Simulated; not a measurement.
The numbers below are computed, except where a source is named.
Fractional charge and spin in the 7s shell of mendelevium: the spin-up occupation runs from 0 to 1 and the spin-down occupation from 0 to 1; the fullest corner is Md, [Rn] 5f(up 6.5, down 6.5) 7s(up 1, down 1). Code: a radial shooting solver on a logarithmic mesh with Libxc functionals. Model: scalar-relativistic Kohn-Sham, PBE, spin-polarised, spherical densities, finite nucleus; Fermi nuclear charge, rms radius of each element as measured or else 0.836 A^(1/3) + 0.57 fm. Energy (eV) minus the two flat planes that join the four corners (they meet along the diagonal where the two added fractions sum to one electron); zero is where a piecewise linear energy would lie.

\begin{tabular}{lrrr}
down \ up & 0 & 0.5 & 1 \\ \hline
0 & 0.000 & -0.751 & 0.000 \\
0.5 & -0.751 & 0.183 & -0.648 \\
1 & 0.000 & -0.648 & 0.000 \\
\end{tabular}

Corners above the fullest one (they belong to Md+ and the next ion): (up 1, down 0) 6.608 eV, (up 0, down 1) 6.608 eV, (up 0, down 0) 19.541 eV. With half an added electron in each spin the energy lies 0.183 eV from the planes, and with half an added electron in spin up alone -0.751 eV. The planes are only a guide here: the flat-plane condition holds for ground states with one frontier orbital, while other shells are open and held unpolarised.

Cost: 6 timed runs behind this took 0.34 to 0.36 s of wall time each (median 0.35 s), on one thread (processor not recorded).
